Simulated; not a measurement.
# Molecular dynamics of H7N3Si

The input (input.yaml):

```yaml
crystal:
  periodic: [false, false, false]
  atoms:
    - { symbol: Si, position_ang: [-0.262247, 0.039661, 0.363062] }
    - { symbol: H, position_ang: [0.873611, -0.008887, 1.538312] }
    - { symbol: "N", position_ang: [1.669414, 0.002157, 0.394139] }
    - { symbol: H, position_ang: [2.16237, -0.851226, 0.123862] }
    - { symbol: H, position_ang: [2.225668, 0.834614, 0.187354] }
    - { symbol: "N", position_ang: [-0.591792, 1.362762, -0.742525] }
    - { symbol: H, position_ang: [-1.523069, 1.341505, -1.151687] }
    - { symbol: H, position_ang: [-0.417348, 2.303863, -0.401244] }
    - { symbol: "N", position_ang: [-0.818665, -1.351297, -0.493485] }
    - { symbol: H, position_ang: [-1.079224, -2.20635, -0.02166] }
    - { symbol: H, position_ang: [-0.704018, -1.466804, -1.495827] }
basis:
  gaussian: { orbitals: def2-SVP }
hamiltonian:
  xc: pbe0
md:
  timestep: 0.5
  n_steps: 200
  ensemble: nve
  temperature: 100.0
  initial_velocities: maxwell_boltzmann
  seed: 2107
```

Run as:

```bash
$ dft run input.yaml --threads 2 --pin off --max-ram 3072MiB --backend cpu --events-out ev --progress --plain --runs-dir out
```

It starts at the highest image of a converged band. Of that band: Neighbouring images differ by up to 2.6 eV, so the band resolves the path poorly. A vibrational analysis at the climbing image gives 2 clearly imaginary modes (1505i, 169i cm⁻¹): a point of higher order, so a lower path passes nearby.

Output, in part (one step line in 7, the closing report, with atoms numbered from 0):

```
md step     0: t =     0.00 fs  T =   100.0 K  F+E_penalty+E_count = -12446.38640475 eV  E_kin = 0.116334 eV  conserved = -12446.27007076 eV  (26 SCF iters)
md step     7: t =     3.50 fs  T =    93.7 K  F+E_penalty+E_count = -12446.37864023 eV  E_kin = 0.108952 eV  conserved = -12446.26968819 eV  (26 SCF iters)
md step    14: t =     7.00 fs  T =   217.3 K  F+E_penalty+E_count = -12446.52175892 eV  E_kin = 0.252836 eV  conserved = -12446.26892331 eV  (27 SCF iters)
md step    21: t =    10.50 fs  T =   854.2 K  F+E_penalty+E_count = -12447.26296144 eV  E_kin = 0.993765 eV  conserved = -12446.26919664 eV  (26 SCF iters)
md step    28: t =    14.00 fs  T =  1916.0 K  F+E_penalty+E_count = -12448.50171733 eV  E_kin = 2.228981 eV  conserved = -12446.27273636 eV  (25 SCF iters)
md step    35: t =    17.50 fs  T =  2135.5 K  F+E_penalty+E_count = -12448.75656511 eV  E_kin = 2.484345 eV  conserved = -12446.27221965 eV  (25 SCF iters)
md step    42: t =    21.00 fs  T =  1612.3 K  F+E_penalty+E_count = -12448.14646133 eV  E_kin = 1.875690 eV  conserved = -12446.27077146 eV  (26 SCF iters)
md step    49: t =    24.50 fs  T =  1014.0 K  F+E_penalty+E_count = -12447.44986369 eV  E_kin = 1.179601 eV  conserved = -12446.27026260 eV  (26 SCF iters)
md step    56: t =    28.00 fs  T =   691.4 K  F+E_penalty+E_count = -12447.07528359 eV  E_kin = 0.804343 eV  conserved = -12446.27094029 eV  (26 SCF iters)
md step    63: t =    31.50 fs  T =   600.0 K  F+E_penalty+E_count = -12446.96580688 eV  E_kin = 0.698033 eV  conserved = -12446.26777407 eV  (27 SCF iters)
md step    70: t =    35.00 fs  T =  1882.3 K  F+E_penalty+E_count = -12448.46586701 eV  E_kin = 2.189722 eV  conserved = -12446.27614453 eV  (25 SCF iters)
md step    77: t =    38.50 fs  T =  1695.2 K  F+E_penalty+E_count = -12448.24311046 eV  E_kin = 1.972128 eV  conserved = -12446.27098225 eV  (24 SCF iters)
md step    84: t =    42.00 fs  T =  1203.2 K  F+E_penalty+E_count = -12447.66970368 eV  E_kin = 1.399755 eV  conserved = -12446.26994821 eV  (24 SCF iters)
md step    91: t =    45.50 fs  T =  1365.4 K  F+E_penalty+E_count = -12447.85865751 eV  E_kin = 1.588471 eV  conserved = -12446.27018686 eV  (25 SCF iters)
md step    98: t =    49.00 fs  T =  1781.8 K  F+E_penalty+E_count = -12448.34934746 eV  E_kin = 2.072825 eV  conserved = -12446.27652254 eV  (24 SCF iters)
md step   105: t =    52.50 fs  T =   683.6 K  F+E_penalty+E_count = -12447.05897862 eV  E_kin = 0.795244 eV  conserved = -12446.26373482 eV  (25 SCF iters)
md step   112: t =    56.00 fs  T =  1374.8 K  F+E_penalty+E_count = -12447.87303037 eV  E_kin = 1.599364 eV  conserved = -12446.27366634 eV  (25 SCF iters)
md step   119: t =    59.50 fs  T =   783.3 K  F+E_penalty+E_count = -12447.18068480 eV  E_kin = 0.911266 eV  conserved = -12446.26941845 eV  (25 SCF iters)
md step   126: t =    63.00 fs  T =   944.4 K  F+E_penalty+E_count = -12447.36809937 eV  E_kin = 1.098653 eV  conserved = -12446.26944609 eV  (24 SCF iters)
md step   133: t =    66.50 fs  T =  1834.8 K  F+E_penalty+E_count = -12448.40681855 eV  E_kin = 2.134460 eV  conserved = -12446.27235863 eV  (24 SCF iters)
md step   140: t =    70.00 fs  T =  1741.6 K  F+E_penalty+E_count = -12448.29645278 eV  E_kin = 2.026093 eV  conserved = -12446.27035984 eV  (25 SCF iters)
md step   147: t =    73.50 fs  T =  1715.1 K  F+E_penalty+E_count = -12448.26928941 eV  E_kin = 1.995295 eV  conserved = -12446.27399398 eV  (25 SCF iters)
md step   154: t =    77.00 fs  T =  1186.2 K  F+E_penalty+E_count = -12447.65016627 eV  E_kin = 1.379902 eV  conserved = -12446.27026447 eV  (24 SCF iters)
md step   161: t =    80.50 fs  T =   765.9 K  F+E_penalty+E_count = -12447.16026087 eV  E_kin = 0.890967 eV  conserved = -12446.26929365 eV  (25 SCF iters)
md step   168: t =    84.00 fs  T =  1117.6 K  F+E_penalty+E_count = -12447.57196820 eV  E_kin = 1.300135 eV  conserved = -12446.27183297 eV  (25 SCF iters)
md step   175: t =    87.50 fs  T =  1033.3 K  F+E_penalty+E_count = -12447.46999036 eV  E_kin = 1.202076 eV  conserved = -12446.26791421 eV  (24 SCF iters)
md step   182: t =    91.00 fs  T =  1715.1 K  F+E_penalty+E_count = -12448.26883624 eV  E_kin = 1.995280 eV  conserved = -12446.27355588 eV  (24 SCF iters)
md step   189: t =    94.50 fs  T =  1820.4 K  F+E_penalty+E_count = -12448.38877944 eV  E_kin = 2.117746 eV  conserved = -12446.27103310 eV  (23 SCF iters)
md step   196: t =    98.00 fs  T =  1788.0 K  F+E_penalty+E_count = -12448.35128204 eV  E_kin = 2.080089 eV  conserved = -12446.27119349 eV  (25 SCF iters)
md step   200: t =   100.00 fs  T =  1751.9 K  F+E_penalty+E_count = -12448.30984652 eV  E_kin = 2.038047 eV  conserved = -12446.27179912 eV  (26 SCF iters)
Total energy: -12448.30987509 eV, -457.4669501420 hartree
Atom 0 at    -0.192692     0.068269     0.235519 Å, force    -2.280638    -0.108159     2.438928 eV/Å
Atom 1 at    -0.558797     0.215379     1.848773 Å, force    -0.098528    -0.139035    -1.973578 eV/Å
Atom 2 at     1.512681    -0.121116     0.221052 Å, force     2.007290     0.812391     0.342522 eV/Å
Atom 3 at     1.970461    -1.006413     0.494297 Å, force    -0.757188     0.461813    -0.402663 eV/Å
Atom 4 at     2.071139     0.607534     0.714357 Å, force    -0.732029    -0.525732    -0.588074 eV/Å
Atom 5 at    -0.668662     1.674667    -0.518473 Å, force     1.529811    -2.820236     1.107963 eV/Å
Atom 6 at    -1.587519     2.078952    -0.750467 Å, force     0.892326    -0.627963    -0.219956 eV/Å
Atom 7 at     0.080374     1.565606    -1.210427 Å, force    -0.799416     1.310128    -0.929368 eV/Å
Atom 8 at    -0.660478    -1.560459    -0.357912 Å, force     0.889968     1.543360     0.490966 eV/Å
Atom 9 at    -1.495156    -1.902334    -0.801935 Å, force    -0.222248     0.074703    -0.075372 eV/Å
Atom 10 at     0.167498    -2.123811    -0.553995 Å, force    -0.429348     0.018730    -0.191369 eV/Å
Dipole moment:     0.091227    -0.165677    -0.334534 e Å
```

All steps were run. The conserved energy stayed within 0.81 meV per atom of its start (net change -0.16 meV per atom), so the integration is sound. The kinetic energy rose, since the run started high on the potential surface and went downhill. A run of 0.1 ps of so small a system gives no equilibrium averages. The orbitals stay closed-shell, which can raise the energy where a bond breaks towards radicals; this wasn't checked here.

Between its relaxed ends the band would form H2–N3 and break Si1–H2, Si1–N3. These pairs go: H2–N3 1.39 → 2.66 Å, Si1–H2 1.64 → 1.66 Å, Si1–N3 1.93 → 1.72 Å. In the last frame they stand as before the step (other bonds may differ from the relaxed reactants and products). These pairs come and go: their bonding changes 10 times, last at 98 of 100 fs, so the outcome isn't settled. It ends as one piece, H7N3Si. Pairs count as bonded within 1.25 times the sum of covalent radii (0.12 Å more for H–H).

Last frame:

```xyz
11
Properties=species:S:1:pos:R:3
Si -0.193 0.068 0.235
H -0.559 0.215 1.849
N 1.513 -0.121 0.221
H 1.970 -1.006 0.494
H 2.071 0.608 0.714
N -0.669 1.675 -0.518
H -1.587 2.079 -0.750
H 0.080 1.566 -1.210
N -0.660 -1.560 -0.358
H -1.495 -1.902 -0.802
H 0.168 -2.124 -0.554
```

Run time: 6.3 min on 2 threads of Arm Neoverse V2 (shared host), peak memory 0.18 GiB.
